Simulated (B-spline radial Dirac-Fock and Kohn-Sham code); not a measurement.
## Compton profile of Np⁵⁺

System: neptunium as Np⁵⁺, [Rn] 5f2.

Method: the impulse approximation on configuration-average Dirac-Fock orbitals. Computed with a radial finite-basis atomic code. pz is in atomic units of momentum; subshell profiles are per electron, for a selection of subshells; open shells are spread over both j values by their weights.

```tsv
pz	J total	J 2s1/2	J 3d3/2	J 5f5/2	J 6p3/2
0	9.066	0.0262	0.0240	0.158	0.382
0.2	9.002	0.0262	0.0240	0.158	0.382
0.3	8.919	0.0262	0.0240	0.158	0.379
0.4	8.797	0.0262	0.0240	0.158	0.374
0.5	8.635	0.0262	0.0240	0.158	0.363
0.6	8.431	0.0262	0.0240	0.158	0.347
0.8	7.922	0.0262	0.0240	0.158	0.297
1	7.337	0.0262	0.0240	0.157	0.231
1.2	6.758	0.0261	0.0240	0.156	0.163
1.4	6.250	0.0261	0.0240	0.152	0.105
1.6	5.834	0.0260	0.0240	0.146	0.0648
1.8	5.498	0.0260	0.0240	0.139	0.0408
2	5.215	0.0259	0.0240	0.129	0.0292
2.5	4.589	0.0258	0.0240	0.100	0.0241
3	3.976	0.0256	0.0240	0.0716	0.0221
4	2.976	0.0250	0.0240	0.0306	0.00928
5	2.419	0.0244	0.0240	0.0113	0.00309
7	1.804	0.0228	0.0237	0.00222	0.00224
10	1.105	0.0197	0.0224	0.00178	0.000579
15	0.5463	0.0140	0.0174	0.000803	0.000237
20	0.3136	0.00883	0.0111	0.000242	0.000109
30	0.1268	0.00275	0.00328	2.11e-05	1.69e-05
40	0.06114	0.000922	0.000873	2.38e-06	1.50e-05
60	0.02015	0.000622	7.75e-05	< 1e-6	4.77e-06
100	0.004797	0.000342	2.05e-06	< 1e-6	< 1e-6
```

J(0) = 9.066. The 6p3/2 subshell gives the largest part, 17 %.

Mean momentum ⟨p⟩ by subshell (a.u.): 1s1/2 114, 2s1/2 40.4, 2p1/2 52.3, 2p3/2 41.9, 3s1/2 20.0, 3p1/2 23.8, 3p3/2 20.6, 3d3/2 24.8, 3d5/2 23.8, 4s1/2 10.7, 4p1/2 12.0, 4p3/2 10.7, 4d3/2 12.1, 4d5/2 11.7, 4f5/2 12.8, 4f7/2 12.6, 5s1/2 5.35, 5p1/2 5.76, 5p3/2 5.17, 5d3/2 5.26, 5d5/2 5.08, 5f5/2 4.19, 5f7/2 4.12, 6s1/2 2.42, 6p1/2 2.51, 6p3/2 2.23.
